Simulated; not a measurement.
Ga, configuration [Ar] 3d10 4s2 5p1 (not the ground configuration).

Calculated with a radial shooting solver on a logarithmic mesh with Libxc functionals: scalar-relativistic Kohn-Sham, BLYP, spin-polarised, spherical densities, finite nucleus; open shells are filled with parallel spins first; Fermi nuclear charge, rms radius 3.9973 fm.

Energy parts (hartree):
| part | energy |
|---|---|
| total | -1944.18281 |
| kinetic | 1977.32465 |
| electron-nucleus | -4679.40614 |
| Hartree | 833.63352 |
| exchange-correlation | -75.73483 |

Orbitals (lengths in bohr, moments of r in powers of bohr; <r^-3> diverges for s and p1/2; r(90%) holds 90 % of the orbital's charge):
| orbital | occ. | eigenvalue (hartree) | <r> | <1/r> | <r^-3> | r(90%) |
|---|---|---|---|---|---|---|
| 1s up | 1 | -376.2248 | 0.04860 | 31.30 | - | 0.0868 |
| 1s down | 1 | -376.2247 | 0.04860 | 31.30 | - | 0.0868 |
| 2s up | 1 | -46.57762 | 0.2178 | 6.845 | - | 0.337 |
| 2s down | 1 | -46.57759 | 0.2178 | 6.845 | - | 0.337 |
| 2p up | 3 | -40.57942 | 0.1907 | 6.715 | 891.3 | 0.312 |
| 2p down | 3 | -40.57935 | 0.1907 | 6.715 | 891.3 | 0.312 |
| 3s up | 1 | -5.61391 | 0.6519 | 2.185 | - | 0.977 |
| 3s down | 1 | -5.61381 | 0.6519 | 2.185 | - | 0.977 |
| 3p up | 3 | -3.80714 | 0.6793 | 2.031 | 118.0 | 1.05 |
| 3p down | 3 | -3.80701 | 0.6792 | 2.031 | 118.0 | 1.05 |
| 3d up | 5 | -0.88147 | 0.8088 | 1.650 | 11.71 | 1.40 |
| 3d down | 5 | -0.88119 | 0.8086 | 1.651 | 11.71 | 1.40 |
| 4s up | 1 | -0.48135 | 2.215 | 0.5877 | - | 3.33 |
| 4s down | 1 | -0.48063 | 2.228 | 0.5855 | - | 3.36 |
| 5p up | 1 | -0.04062 | 9.438 | 0.1293 | 0.4200 | 13.4 |

The highest occupied level is 5p up at -1.105 eV. Summed over all electrons, <r^2> = 123.4 bohr^2, which gives a Langevin (diamagnetic) susceptibility term of -97.7 x 10^-6 cm^3/mol. Spin moment in Bohr magnetons: 1. The spin density at the nucleus is 0.1016 e/bohr^3 (1s -0.0026, 2s 0.0024, 3s -0.0004, 4s 0.1022). The electron density at the nucleus is 2.857e+04 e/bohr^3 (large components only). The density falls to 0.001 e/bohr^3 at r = 3.75 bohr.

Empty levels of this run are not shown, since the potential may be unsettled where no density lies.

Timing: the run behind this needed 0.39 s (wall time) on one thread (processor not recorded).
